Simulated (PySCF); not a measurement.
Job file and geometry (Å, from GFN2-xTB) of an NMR shielding run on SMILES C[C@H](N)[CH2][GaH2-][NH3+], C₃H₁₃GaN₂, PySCF, GIAO PBE0/pcSseg-1 NMR shielding, non-relativistic, gas phase; density fitting, a coarse starting grid and PySCF grid level 2 are the driver's defaults:

```
$ OMP_NUM_THREADS=1 python probes_run.py task.json out

{"job": {"kind": "nmr", "xc": "PBE0", "basis": "pcSseg-1"}, "charge": 0, "multiplicity": 1}
C     -2.523959    -0.107445     0.464402
C     -1.220424     0.152914    -0.284687
N     -0.298659    -0.993608    -0.236778
C     -0.393333     1.318682     0.248237
Ga     1.360459     0.822639    -0.659727
N      2.629223    -0.734365     0.196664
H     -3.174222     0.761011     0.394110
H     -3.052138    -0.966038     0.048449
H     -2.324776    -0.298397     1.519464
H     -1.437996     0.333457    -1.344328
H     -0.244225    -1.297702     0.735349
H     -0.671949    -1.776408    -0.770598
H     -0.859195     2.276103    -0.003154
H     -0.359293     1.271019     1.344993
H      2.557311     1.830901    -0.448294
H      1.357701     0.308458    -2.118139
H      3.478079    -0.632084    -0.356172
H      2.293538    -1.688195     0.092064
H      2.874055    -0.571690     1.170683
```

**Question.** Write the output of this run.

**Answer.** 
```
coarse grid: 65336 points
cycle   1  E = -2155.6140323150  dE = -2.278e-01  |g| = 1.018e+00  |ddm| = 3.714e+00
cycle   2  E = -2155.5693661104  dE =  4.467e-02  |g| = 1.140e+00  |ddm| = 1.278e+00
cycle   3  E = -2155.7301164765  dE = -1.608e-01  |g| = 1.017e-01  |ddm| = 7.685e-01
cycle   4  E = -2155.7321040770  dE = -1.988e-03  |g| = 2.797e-02  |ddm| = 1.157e-01
cycle   5  E = -2155.7322848113  dE = -1.807e-04  |g| = 7.904e-03  |ddm| = 2.886e-02
cycle   6  E = -2155.7322986178  dE = -1.381e-05  |g| = 1.567e-03  |ddm| = 9.001e-03
cycle   7  E = -2155.7322991105  dE = -4.928e-07  |g| = 5.547e-04  |ddm| = 2.061e-03
final grid: 138736 points
cycle   8  E = -2155.7322796873  dE = -4.587e-08  |g| = 7.194e-04  |ddm| = 2.266e-03
cycle   9  E = -2155.7322796107  dE =  7.657e-08  |g| = 9.504e-04  |ddm| = 1.238e-03
cycle  10  E = -2155.7322797926  dE = -1.819e-07  |g| = 6.263e-05  |ddm| = 7.210e-04
cycle  11  E = -2155.7322797935  dE = -8.840e-10  |g| = 7.797e-06  |ddm| = 5.678e-05
converged SCF energy = -2155.7322797935

GIAO shielding tensors (ppm)
atom      isotropic    diamagn.    paramagn.     s11        s22        s33       span
  0 C      154.315     246.211     -91.896    136.871    140.189    185.886     49.016
  1 C      135.023     247.160    -112.137    116.267    142.117    146.683     30.416
  2 N      180.355     318.794    -138.439    144.222    176.735    220.107     75.885
  3 C      154.445     252.116     -97.671    123.912    151.142    188.280     64.367
  4 Ga    1501.828    2634.955   -1133.128   1395.105   1535.764   1574.614    179.510
  5 N      225.529     316.281     -90.752    207.053    225.670    243.865     36.812
  6 H       30.126      28.918       1.208     25.781     27.707     36.889     11.108
  7 H       30.260      29.268       0.991     25.960     27.647     37.173     11.213
  8 H       30.972      30.425       0.547     28.109     29.515     35.292      7.183
  9 H       28.604      32.653      -4.049     25.147     27.915     32.751      7.605
 10 H       31.342      35.215      -3.873     28.276     29.693     36.057      7.782
 11 H       30.014      33.911      -3.898     23.889     26.593     39.559     15.671
 12 H       30.568      31.843      -1.275     26.011     28.217     37.476     11.465
 13 H       30.982      32.973      -1.991     28.018     30.198     34.731      6.713
 14 H       27.097      28.745      -1.648     20.031     23.201     38.059     18.027
 15 H       27.210      29.865      -2.656     21.927     22.504     37.197     15.269
 16 H       29.565      28.521       1.044     23.066     26.087     39.542     16.476
 17 H       30.169      31.058      -0.890     23.987     27.638     38.880     14.893
 18 H       29.729      29.839      -0.110     24.188     26.070     38.928     14.740
```

Relativistic effects, spin–orbit coupling among them, are left out; they matter for Ga and for the light atoms bonded to it.

Size and cost of the density-fitted run: 191 basis functions, 35 s wall time on 1 thread of an Arm Neoverse V1, shared host; peak memory 0.79 GiB.
